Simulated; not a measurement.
All-electron atom: the astatine ion At0.5+ in [Hg] 6p(up 2.75, down 1.75) (fractional occupations, a model configuration).

All-electron calculation, scalar-relativistic Kohn-Sham, LDA (Slater exchange, Perdew-Wang correlation), spin-polarised, spherical densities, finite nucleus; Fermi nuclear charge, rms radius 5.5391 fm. Program: a radial shooting solver on a logarithmic mesh with Libxc functionals.

Energy parts (eV):
total: -621721.52
kinetic: 709564.61
electron-nucleus: -1557272.49
Hartree: 236844.26
exchange-correlation: -10857.91

Orbitals (lengths in bohr, moments of r in powers of bohr; <r^-3> diverges for s and p1/2):
orbital  occ.  eigenvalue (eV)  <r^-3>
1s up       1        -95787.94       -
1s down     1        -95787.92       -
2s up       1        -17372.24       -
2s down     1        -17372.23       -
2p up       3        -14788.77   34150
2p down     3        -14788.75   34140
3s up       1        -4241.736       -
3s down     1        -4241.723       -
3p up       3        -3508.436    8029
3p down     3        -3508.422    8029
3d up       5        -2791.631   952.2
3d down     5        -2791.618   952.2
4s up       1        -1001.484       -
4s down     1        -1001.464       -
4p up       3        -761.1502    2019
4p down     3        -761.1288    2019
4d up       5        -492.9111   213.8
4d down     5        -492.8876   213.8
4f up       7        -199.2349   45.02
4f down     7        -199.2094   45.02
5s up       1        -190.9134       -
5s down     1        -190.8597       -
5p up       3        -121.2874   412.8
5p down     3        -121.2258   412.9
5d up       5         -44.1298   31.05
5d down     5         -44.0009   31.15
6s up       1         -23.9853       -
6s down     1         -23.5130       -
6p up    2.75         -10.8909   43.28
6p down  1.75         -10.3834   43.06

The highest occupied level is 6p down at -10.383 eV. Spin moment in Bohr magnetons: 1.

The run behind this took 0.31 s (wall time) on one thread (processor not recorded).
